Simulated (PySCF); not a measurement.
Bonds (- single, = double, # triple, : aromatic): C1-C2, C2-C3, C2-O4, O4-Ge5, Ge5-N6. C1 carries H7, H8, H9; C2 carries H10; C3 carries H11, H12, H13; Ge5 carries H14, H15; N6 carries H16, H17.

Geometry: PBE0-D3(BJ)/def2-SVP; GIAO shifts from PySCF, gas phase, non-relativistic, averaged over equivalent atoms.

At WP04/pcSseg-1 (181 basis functions, 26 s wall time on 1 thread of an Arm Neoverse V1, shared host):
```tsv
atoms	δ (ppm)
C2	72.1
C1/C3	27.6
O4	82.5
Ge5	-44.7
N6	19.8
H14/H15	4.50
H10	3.56
H7/H8/H9/H11/H12/H13	1.08
H16/H17	0.65
```

Shifts are taken against calculated references (same method and geometry level): ¹³C (σ = 172.44 ppm), ¹H (σ = 31.56 ppm) vs TMS; ¹⁷O (σ = 317.54 ppm) against H2O; GeMe4 for ⁷³Ge (σ = 1276.28 ppm); NH3 for ¹⁵N (σ = 246.90 ppm).

Question: Predict the values at PBE0/pcSseg-1 on the same geometry.

Answer: 
```tsv
atoms	δ at PBE0/pcSseg-1	change
C2	69.1	-3.0
C1/C3	27.5	-0.1
O4	90.5	+8.0
Ge5	-3.6	+41.1
N6	22.1	+2.3
H14/H15	5.10	+0.60
H10	3.73	+0.17
H7/H8/H9/H11/H12/H13	1.09	+0.01
H16/H17	0.59	-0.06
```

Chemical shifts δ = σref − σ; ¹³C (σ = 184.41 ppm) and ¹H (σ = 31.27 ppm) vs TMS; H2O for ¹⁷O (σ = 334.56 ppm); GeMe4 for ⁷³Ge (σ = 1330.28 ppm); NH3 for ¹⁵N (σ = 265.67 ppm), all at this level.

The largest change is at Ge5 (germanium bonded to N, O, 2 H). Cost: 181 basis functions, 25 s wall time on 1 thread of an Arm Neoverse V1, shared host.

Relativistic effects, spin–orbit coupling among them, are left out; they matter for Ge and for the light atoms bonded to it. Experimental scales use liquid or dissolved standards, which lie at an offset from isolated NH3 (liquid NH3: subtract about 20 ppm) and H2O (liquid H2O: subtract about 36 ppm).
